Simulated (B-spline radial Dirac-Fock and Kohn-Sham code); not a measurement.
## Total and shell-resolved photoionisation of Th

System: atomic thorium, configuration 1s2 2s2 2p6 3s2 3p6 3d10 4s2 4p6 4d10 4f14 5s2 5p6 5d10 6s2 6p6 6d2 7s2.

These are calculated numbers from a radial atomic solver; the model is the independent-particle Dirac-Slater model, thresholds from Dirac-Fock.

Computed thresholds (eV): K 109650.9, L1 20486.3, L2 19701.3, L3 16308.7, M1 5200.1, M2 4846.3, M3 4062.3, M4 3501.6, M5 3343.0, N1 1344.9, N2 1186.1, N3 982.3, N4 727.5, N5 689.9, N6 353.4, N7 344.2, O1 307.0, O2 244.3, O3 198.1, O4 103.0, O5 96.13, P1 53.65, P2 33.56, P3 25.46, P4 5.38, P5 5.05, Q1 5.41.

```csv
photon energy (eV),total (b),K (%),L (%),M (%),N (%),O (%),P (%),Q (%),tabulated (b)
41.2,8.003e+06,–,–,–,–,–,99.6,0.4,–
69.4,1.706e+06,–,–,–,–,–,99.1,0.9,–
176,1.044e+06,–,–,–,–,81.4,18.1,0.5,–
210,900100,–,–,–,–,83.7,15.8,0.5,–
260,740900,–,–,–,–,85.4,14.1,0.4,–
319,630000,–,–,–,–,86.9,12.7,0.4,–
363,761500,–,–,–,24.8,66.0,8.9,0.3,–
816,3.328e+06,–,–,–,91.2,8.0,0.7,0.0,–
1400,1.402e+06,–,–,–,89.8,9.3,0.8,0.0,1.392e+06
2070,625500,–,–,–,88.0,11.0,1.0,0.0,617600
3670,595400,–,–,70.9,24.8,3.9,0.4,0.0,592300
3680,591200,–,–,70.8,24.8,3.9,0.4,0.0,588300
6990,156000,–,–,76.3,19.6,3.7,0.4,0.0,154700
7370,136700,–,–,76.2,19.6,3.8,0.4,0.0,135700
7680,123300,–,–,76.2,19.6,3.8,0.4,0.0,122500
12300,37300,–,–,75.8,19.5,4.1,0.5,0.0,37020
13100,31690,–,–,75.8,19.5,4.1,0.6,0.0,31490
15800,19490,–,–,75.6,19.6,4.2,0.6,0.0,19430
32900,11270,–,74.9,18.8,4.9,1.1,0.2,0.0,11280
36800,8397,–,75.1,18.7,4.9,1.1,0.2,0.0,8405
86500,850.1,–,75.5,18.3,4.8,1.2,0.2,0.0,851.0
137000,1088,77.6,16.9,4.1,1.1,0.3,0.0,0.0,1098
```

Tabulated values: Elam, Ravel and Sieber (2002) photoabsorption table (xraylib 4.2).

Run: 6.2 s of CPU time on 1 thread of Intel(R) Xeon(R) Platinum 8488C (shared host), peak memory 0.51 GiB.
